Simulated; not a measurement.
Spin states of [AgCl]+, started from a rough parent molecule geometry. Each multiplicity (2, 4) was relaxed separately, from its own PBE0/def2-TZVP with def2 ECPs geometry; that of the doublet:

```xyz
2

Ag    -0.7423    -0.6541    -0.7124
Cl     0.7423     0.6541     0.7124
```

Charge 1. Energies are electronic, without zero-point terms. Only these multiplicities were tried. The multiplicity alone is fixed; the spatial state is the one that the search reached.

Problem. Which multiplicity is lowest with frozen-core CCSD(T)/def2-TZVP with def2 ECPs (unrestricted), and by how much?

Solution. Doublet < quartet. The doublet lies lowest; the quartet follows 105.9 kcal/mol above it.

```json
[
 {"state": "doublet", "ΔE (kcal/mol)": "0.0", "<S²> of the reference": "0.76", "point group": "C∞v", "bonding": "same bonds", "Hessian": "minimum"},
 {"state": "quartet", "ΔE (kcal/mol)": "105.9", "<S²> of the reference": "3.76", "point group": "C∞v", "bonding": "same bonds", "Hessian": "minimum"}
]
```

- doublet: Distances (Å): Ag1–Cl2 2.532.
- quartet: Bond lengths (Å): Ag1–Cl2 2.538.

Frozen orbitals beyond the core potentials: 5. Spin–orbit coupling is left out, which matters for heavy atoms.
